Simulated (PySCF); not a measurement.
Radial density of Po⁻ (polonium, charge -1)

revPBE, [Xe] 4f14 5d10 6s2 6p5, 2P determinant. All numbers are calculated (PySCF 2.14, the spin-free X2C one-electron Hamiltonian (Gaussian nucleus), in aug-cc-pwCVTZ-DK3 with one added diffuse shell each of s, d, f type (12s10p9d6f1g, 138 functions)).

```csv
r (bohr),4πr²ρ (e/bohr),4πr²(ρα − ρβ)
0.0147,110.1,0.0034
0.0247,110.1,0.0079
0.0416,156.7,0.0067
0.0699,134.1,-0.0020
0.118,145.8,0.0141
0.198,101.9,-0.0005
0.333,103.0,0.0253
0.560,44.34,0.0300
0.942,24.20,0.0095
1.58,7.420,0.1983
2.66,2.693,0.4179
4.48,0.5961,0.0985
7.54,0.05431,0.0028
12.7,0.0005629,0.0000
```

Densities and radii are taken from the X2C orbitals without a picture-change correction, which distorts them close to the nucleus.

Spin-orbit coupling, absent here, splits the open shell strongly. At revPBE the highest occupied level has a positive energy, so only the finite basis holds that electron; in a semilocal or global hybrid functional this comes from self-interaction and does not mean that the real anion is unbound.
